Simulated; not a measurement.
Fm VI, 95 electrons, occupied as [Rn] 5f9. All-electron calculation, scalar-relativistic Kohn-Sham, exchange-only LDA, spin-polarised, spherical densities, point nucleus; open shells are filled with parallel spins first (spin-orbit coupling, left out, can overturn this in heavy ions). Program: a radial shooting solver on a logarithmic mesh with Libxc functionals.

Unscreened Slater integrals over Kohn-Sham orbitals (eV). They are taken over the spin-up orbitals.

\begin{tabular}{lr}
integral & value \\ \hline
F0(5f,5f) & 24.878 \\
F2(5f,5f) & 12.565 \\
F4(5f,5f) & 8.2841 \\
F6(5f,5f) & 6.1129 \\
F0(5f,6p) & 19.150 \\
F2(5f,6p) & 8.3121 \\
G2(5f,6p) & 4.8970 \\
G4(5f,6p) & 3.7393 \\
F0(5f,6s) & 21.965 \\
G3(5f,6s) & 6.5455 \\
F0(6p,6p) & 16.746 \\
F2(6p,6p) & 9.2261 \\
F0(6p,6s) & 18.196 \\
G1(6p,6s) & 11.231 \\
F0(6s,6s) & 20.344 \\
\end{tabular}

Derived for the open shells (J is the average intra-shell exchange parameter used in DFT+U). 5f: F4/F2 = 0.659, F6/F2 = 0.487, J = (286 F2 + 195 F4 + 250 F6)/6435 = 1.047 eV.

Time and hardware: the calculation behind this took 0.38 s of wall time on one thread (processor not recorded).
